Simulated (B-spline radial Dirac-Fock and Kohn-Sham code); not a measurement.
# Compton profile of Pu⁴³⁺

System: Pu⁴³⁺, configuration [Kr] 4d10 4f5.

Input file task.json (cfg lists n, l and occupation; rrms is the nuclear radius in fm):

```json
{"items": [{
  "Z": 94,
  "q": 43,
  "cfg": [[1, 0, 2], [2, 0, 2], [2, 1, 6], [3, 0, 2], [3, 1, 6], [3, 2, 10], [4, 0, 2], [4, 1, 6], [4, 2, 10], [4, 3, 5]],
  "A": 244,
  "rrms": 5.8948,
  "do": ["scatter"],
  "s": [0.0, 0.05, 0.06, 0.08, 0.1, 0.13, 0.16, 0.21, 0.27, 0.34, 0.43, 0.55, 0.7, 0.89, 1.13, 1.44, 1.83, 2.32, 2.96, 3.76, 4.78, 6.08, 7.74],
  "pz": [0, 0.1, 0.2, 0.3, 0.4, 0.5, 0.6, 0.8, 1.0, 1.2, 1.4, 1.6, 1.8, 2.0, 2.5, 3.0, 4.0, 5.0, 7.0, 10.0, 15.0, 20.0, 30.0, 40.0, 60.0, 100.0],
  "hv_scatter": [1000, 10000, 17479.3, 50000, 100000, 200000, 500000, 1000000]
}]}
```

Command: `python xray_run.py task.json out`

Level of theory: the impulse approximation on relativistic Hartree-Fock (Dirac-Fock) wave functions, averaged over the configuration; an atomic code on a B-spline grid. pz is in atomic units of momentum; subshell profiles are per electron, for a selection of subshells; open shells are spread over both j values by their weights.

| pz | J total | J 1s1/2 | J 3d5/2 | J 4p3/2 | J 4f7/2 |
| --- | --- | --- | --- | --- | --- |
| 0 | 2.055 | 0.00718 | 0.0243 | 0.0707 | 0.0398 |
| 0.6 | 2.050 | 0.00718 | 0.0243 | 0.0707 | 0.0398 |
| 0.8 | 2.046 | 0.00718 | 0.0243 | 0.0707 | 0.0398 |
| 1 | 2.041 | 0.00718 | 0.0243 | 0.0706 | 0.0398 |
| 1.2 | 2.034 | 0.00718 | 0.0243 | 0.0705 | 0.0398 |
| 1.4 | 2.027 | 0.00718 | 0.0243 | 0.0704 | 0.0398 |
| 1.6 | 2.018 | 0.00717 | 0.0243 | 0.0702 | 0.0398 |
| 1.8 | 2.008 | 0.00717 | 0.0243 | 0.0699 | 0.0398 |
| 2 | 1.996 | 0.00717 | 0.0243 | 0.0694 | 0.0398 |
| 2.5 | 1.962 | 0.00717 | 0.0243 | 0.0678 | 0.0398 |
| 3 | 1.920 | 0.00716 | 0.0243 | 0.0652 | 0.0397 |
| 4 | 1.809 | 0.00715 | 0.0242 | 0.0570 | 0.0396 |
| 5 | 1.668 | 0.00713 | 0.0242 | 0.0456 | 0.0393 |
| 7 | 1.336 | 0.00709 | 0.0240 | 0.0225 | 0.0365 |
| 10 | 0.8905 | 0.00700 | 0.0227 | 0.00729 | 0.0267 |
| 15 | 0.4932 | 0.00678 | 0.0175 | 0.00571 | 0.00999 |
| 20 | 0.3031 | 0.00649 | 0.0110 | 0.00240 | 0.00294 |
| 30 | 0.1284 | 0.00577 | 0.00311 | 0.000447 | 0.000248 |
| 40 | 0.06237 | 0.00494 | 0.000782 | 0.000398 | 2.71e-05 |
| 60 | 0.02059 | 0.00335 | 6.14e-05 | 0.000128 | < 1e-6 |
| 100 | 0.004940 | 0.00138 | 1.24e-06 | 9.78e-06 | < 1e-6 |

J(0) = 2.055. The 4d5/2 subshell gives the largest part, 15 %.

Mean momentum ⟨p⟩ by subshell (a.u.): 1s1/2 116, 2s1/2 41.2, 2p1/2 53.4, 2p3/2 42.4, 3s1/2 20.5, 3p1/2 24.4, 3p3/2 21.1, 3d3/2 25.3, 3d5/2 24.3, 4s1/2 11.7, 4p1/2 13.1, 4p3/2 11.9, 4d3/2 13.5, 4d5/2 13.1, 4f5/2 14.6, 4f7/2 14.4.

Values without a named source are computed, but for edge energies of neutral atoms, which are taken from tables.
